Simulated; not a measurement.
All-electron atom: Am+ in [Rn] 5f7 7d1 (not the ground configuration).

All-electron calculation, scalar-relativistic Kohn-Sham, LDA (Slater exchange, Perdew-Wang correlation), spin-polarised, spherical densities, point nucleus; open shells are filled with parallel spins first (spin-orbit coupling, left out, can overturn this in heavy ions). Program: a radial shooting solver on a logarithmic mesh with Libxc functionals.

Energy parts (eV):
| part | energy |
|---|---|
| total | -826551.11 |
| kinetic | 987524.50 |
| electron-nucleus | -2106350.99 |
| Hartree | 305493.34 |
| exchange-correlation | -13217.96 |

Orbitals (lengths in bohr, moments of r in powers of bohr; r(90%) holds 90 % of the orbital's charge):
[
 {"orbital": "1s up", "occ.": "1", "eigenvalue (eV)": "-125578.0", "<r^2>": "0.0002383", "r(90%)": "0.0242", "<r^4>": "1.642e-07", "<r>": "0.01299"},
 {"orbital": "1s down", "occ.": "1", "eigenvalue (eV)": "-125578.0", "<r^2>": "0.0002383", "r(90%)": "0.0242", "<r^4>": "1.642e-07", "<r>": "0.01299"},
 {"orbital": "2s up", "occ.": "1", "eigenvalue (eV)": "-23778.86", "<r^2>": "0.003547", "r(90%)": "0.0854", "<r^4>": "0.00002215", "<r>": "0.05455"},
 {"orbital": "2s down", "occ.": "1", "eigenvalue (eV)": "-23778.82", "<r^2>": "0.003547", "r(90%)": "0.0854", "<r^4>": "0.00002215", "<r>": "0.05455"},
 {"orbital": "2p up", "occ.": "3", "eigenvalue (eV)": "-19512.75", "<r^2>": "0.003233", "r(90%)": "0.0840", "<r^4>": "0.00002091", "<r>": "0.05133"},
 {"orbital": "2p down", "occ.": "3", "eigenvalue (eV)": "-19512.71", "<r^2>": "0.003233", "r(90%)": "0.0840", "<r^4>": "0.00002090", "<r>": "0.05133"},
 {"orbital": "3s up", "occ.": "1", "eigenvalue (eV)": "-6071.285", "<r^2>": "0.02274", "r(90%)": "0.207", "<r^4>": "0.0007806", "<r>": "0.1409"},
 {"orbital": "3s down", "occ.": "1", "eigenvalue (eV)": "-6070.581", "<r^2>": "0.02274", "r(90%)": "0.207", "<r^4>": "0.0007805", "<r>": "0.1409"},
 {"orbital": "3p up", "occ.": "3", "eigenvalue (eV)": "-4897.383", "<r^2>": "0.02473", "r(90%)": "0.218", "<r^4>": "0.0009564", "<r>": "0.1459"},
 {"orbital": "3p down", "occ.": "3", "eigenvalue (eV)": "-4896.652", "<r^2>": "0.02473", "r(90%)": "0.218", "<r^4>": "0.0009562", "<r>": "0.1459"},
 {"orbital": "3d up", "occ.": "5", "eigenvalue (eV)": "-3933.024", "<r^2>": "0.02064", "r(90%)": "0.206", "<r^4>": "0.0007411", "<r>": "0.1329"},
 {"orbital": "3d down", "occ.": "5", "eigenvalue (eV)": "-3932.433", "<r^2>": "0.02064", "r(90%)": "0.206", "<r^4>": "0.0007409", "<r>": "0.1329"},
 {"orbital": "4s up", "occ.": "1", "eigenvalue (eV)": "-1580.989", "<r^2>": "0.1043", "r(90%)": "0.435", "<r^4>": "0.01553", "<r>": "0.3040"},
 {"orbital": "4s down", "occ.": "1", "eigenvalue (eV)": "-1580.462", "<r^2>": "0.1043", "r(90%)": "0.435", "<r^4>": "0.01552", "<r>": "0.3040"},
 {"orbital": "4p up", "occ.": "3", "eigenvalue (eV)": "-1198.295", "<r^2>": "0.1229", "r(90%)": "0.475", "<r^4>": "0.02198", "<r>": "0.3291"},
 {"orbital": "4p down", "occ.": "3", "eigenvalue (eV)": "-1197.807", "<r^2>": "0.1229", "r(90%)": "0.475", "<r^4>": "0.02196", "<r>": "0.3291"},
 {"orbital": "4d up", "occ.": "5", "eigenvalue (eV)": "-832.1936", "<r^2>": "0.1335", "r(90%)": "0.503", "<r^4>": "0.02733", "<r>": "0.3408"},
 {"orbital": "4d down", "occ.": "5", "eigenvalue (eV)": "-831.6585", "<r^2>": "0.1335", "r(90%)": "0.503", "<r^4>": "0.02728", "<r>": "0.3407"},
 {"orbital": "4f up", "occ.": "7", "eigenvalue (eV)": "-450.2500", "<r^2>": "0.1302", "r(90%)": "0.515", "<r^4>": "0.02985", "<r>": "0.3340"},
 {"orbital": "4f down", "occ.": "7", "eigenvalue (eV)": "-449.5009", "<r^2>": "0.1300", "r(90%)": "0.515", "<r^4>": "0.02972", "<r>": "0.3338"},
 {"orbital": "5s up", "occ.": "1", "eigenvalue (eV)": "-363.3731", "<r^2>": "0.4380", "r(90%)": "0.883", "<r^4>": "0.2685", "<r>": "0.6260"},
 {"orbital": "5s down", "occ.": "1", "eigenvalue (eV)": "-361.0094", "<r^2>": "0.4361", "r(90%)": "0.881", "<r^4>": "0.2660", "<r>": "0.6246"},
 {"orbital": "5p up", "occ.": "3", "eigenvalue (eV)": "-243.0838", "<r^2>": "0.5617", "r(90%)": "1.01", "<r^4>": "0.4500", "<r>": "0.7074"},
 {"orbital": "5p down", "occ.": "3", "eigenvalue (eV)": "-240.0970", "<r^2>": "0.5586", "r(90%)": "1.00", "<r^4>": "0.4452", "<r>": "0.7054"},
 {"orbital": "5d up", "occ.": "5", "eigenvalue (eV)": "-121.8501", "<r^2>": "0.7749", "r(90%)": "1.20", "<r^4>": "0.9068", "<r>": "0.8260"},
 {"orbital": "5d down", "occ.": "5", "eigenvalue (eV)": "-118.2942", "<r^2>": "0.7707", "r(90%)": "1.20", "<r^4>": "0.8998", "<r>": "0.8235"},
 {"orbital": "5f up", "occ.": "7", "eigenvalue (eV)": "-13.4847", "<r^2>": "2.127", "r(90%)": "2.13", "<r^4>": "10.26", "<r>": "1.310"},
 {"orbital": "5f down", "occ.": "0", "eigenvalue (eV)": "-10.0109", "<r^2>": "2.425", "r(90%)": "2.30", "<r^4>": "15.01", "<r>": "1.379"},
 {"orbital": "6s up", "occ.": "1", "eigenvalue (eV)": "-62.0416", "<r^2>": "2.128", "r(90%)": "1.96", "<r^4>": "6.517", "<r>": "1.380"},
 {"orbital": "6s down", "occ.": "1", "eigenvalue (eV)": "-58.5262", "<r^2>": "2.170", "r(90%)": "1.99", "<r^4>": "6.825", "<r>": "1.393"},
 {"orbital": "6p up", "occ.": "3", "eigenvalue (eV)": "-33.6918", "<r^2>": "3.336", "r(90%)": "2.49", "<r^4>": "16.66", "<r>": "1.722"},
 {"orbital": "6p down", "occ.": "3", "eigenvalue (eV)": "-31.0055", "<r^2>": "3.480", "r(90%)": "2.55", "<r^4>": "18.33", "<r>": "1.757"},
 {"orbital": "7d up", "occ.": "1", "eigenvalue (eV)": "-3.5778", "<r^2>": "66.39", "r(90%)": "10.9", "<r^4>": "6119", "<r>": "7.737"},
 {"orbital": "7d down", "occ.": "0", "eigenvalue (eV)": "-3.0359", "<r^2>": "75.58", "r(90%)": "11.7", "<r^4>": "8075", "<r>": "8.231"}
]

The highest occupied level is 7d up at -3.578 eV. The configuration is held as typed, so some empty levels lie below it. The density falls to 0.001 e/bohr^3 at r = 3.69 bohr. Spin moment in Bohr magnetons: 8. Summed over all electrons, <r^2> = 122.5 bohr^2, which gives a Langevin (diamagnetic) susceptibility term of -97 x 10^-6 cm^3/mol.

Cost: the run behind this took 0.41 s of wall time on one thread (processor not recorded).
